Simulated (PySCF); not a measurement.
Isomers C8H7ClO2:

A. 3-methoxybenzoyl chloride
B. o-anisoyl chloride (SMILES c1(OC)ccccc1C(=O)Cl)
C. `O=C(Cl)c1cc(C2CC2)co1`
D. SMILES C=C1C=CC(=O)C(OC)=C1Cl
E. SMILES O=C(Cl)c1ccc(C2CC2)o1
F. `Cc1ccc(C(=O)O)c(Cl)c1`

Spectrum 1. 1H NMR (300 MHz, computed): δ 7.75 (m, 1H), 7.17 (m, 1H), 1.66 (m, 1H), 1.20 (m, 2H), 0.53 (m, 2H). 13C{1H} NMR (computed): δ 163.9 (C), 150.4 (C), 146.6 (CH), 142.9 (C), 131.0 (CH), 16.0 (CH2), 10.1 (CH).

Spectrum 2. 1H NMR (300 MHz, computed): δ 8.34 (s, 1H), 8.03 (d, 1H), 7.71 (m, 1H), 7.05 (d, 1H), 4.00 (s, 3H). 13C{1H} NMR (computed): δ 176.8 (C), 167.0 (C), 137.7 (C), 135.0 (CH), 131.1 (CH), 128.7 (CH), 119.8 (CH), 56.3 (CH3).

Spectrum 3. 1H NMR (300 MHz, computed): δ 7.17 (d, 1H), 6.70 (br s, 1H), 6.40 (d, 1H), 6.12 (br s, 1H), 4.54 (s, 3H). 13C{1H} NMR (computed): δ 185.0 (C), 154.0 (C), 143.8 (CH), 143.5 (C), 138.1 (CH2), 135.2 (CH), 134.1 (C), 61.6 (CH3).

Spectrum 4. 1H NMR (300 MHz, computed): δ 7.65 (m, 1H), 6.72 (m, 1H), 1.95 (m, 1H), 1.28 (m, 2H), 1.14 (m, 2H). 13C{1H} NMR (computed): δ 173.0 (C), 162.2 (C), 148.1 (C), 132.2 (CH), 117.4 (CH), 14.5 (CH), 13.4 (CH2).

Spectrum 5. 1H NMR (300 MHz, computed): δ 8.85 (d, 1H), 7.82 (m, 1H), 7.28 (m, 1H), 6.83 (d, 1H), 4.06 (s, 3H). 13C{1H} NMR (computed): δ 169.8 (C), 169.3 (C), 144.8 (CH), 142.7 (CH), 124.5 (CH), 123.0 (C), 113.9 (CH), 55.7 (CH3).

Spectrum 6. 1H NMR (300 MHz, computed): δ 8.59 (d, 1H), 7.54 (s, 1H), 7.37 (d, 1H), 6.18 (br s, 1H), 2.52 (s, 3H). 13C{1H} NMR (computed): δ 168.2 (C), 151.4 (C), 151.0 (C), 139.4 (CH), 137.7 (CH), 131.5 (CH), 125.8 (C), 23.9 (CH3).

Theoretical values (PySCF 2.14.0 with density-fitted response routines): GFN2-xTB geometry, σ from GIAO-PBE0/pcSseg-1. Single conformer, isolated molecule, rapidly exchanging positions averaged, relativity neglected.

Referencing at the same level of theory: 1H (σ = 31.72 ppm), 13C (σ = 186.93 ppm) vs TMS. Where no couplings were computed, multiplicities follow the n + 1 count of equivalent neighbours, and m marks all less simple cases (inequivalent or close neighbours, rings, F or P nearby). Acid and N–H amide carbonyl carbons lie up to 10 ppm further downfield in solution (hydrogen bonding). Shifts are as computed. Against solution values, carbons near 30 ppm lie about +3 ppm off and those near 130 ppm about +5 ppm; carbons on Cl a further +6 ppm. Of 1211 compounds with measured shifts, 218 miss one by over three times the rms of a fit or turn the order of signals round; such compounds aren't used in these exercises. Carbons bonded to Cl come out too deshielded. OH and NH positions are gas-phase values without hydrogen bonding to other molecules.

Q: Match each spectrum to its structure.

A: 1–C, 2–A, 3–D, 4–E, 5–B, 6–F.

- Spectrum 1 (C): 7 13C signals; δC 131.0 is an aromatic CH; δC 16.0 is a three-membered-ring carbon.
- Spectrum 2 (A): 8 13C signals; δC 167.0 is an aromatic carbon bearing oxygen; δC 135.0 is an aromatic CH.
- Spectrum 3 (D): 8 13C signals; δC 185.0 is a ketone carbonyl carbon; δC 154.0 is an alkene carbon bearing oxygen.
- Spectrum 4 (E): 7 13C signals; δC 132.2 is an aromatic CH; δC 14.5 is a three-membered-ring carbon.
- Spectrum 5 (B): 8 13C signals; δC 169.8 is an aromatic carbon bearing oxygen; δC 113.9 is an aromatic CH.
- Spectrum 6 (F): 8 13C signals; δC 168.2 is a carboxylic acid carbon; δC 139.4 is an aromatic CH.

Timing: 6 timed runs behind this (PBE0/pcSseg-1 NMR shielding; inputs of 18 atoms) took 49 s to 2.4 min of wall time each (median 59 s), on one thread of Arm Neoverse V1 (where recorded). Some hosts were shared with other jobs.
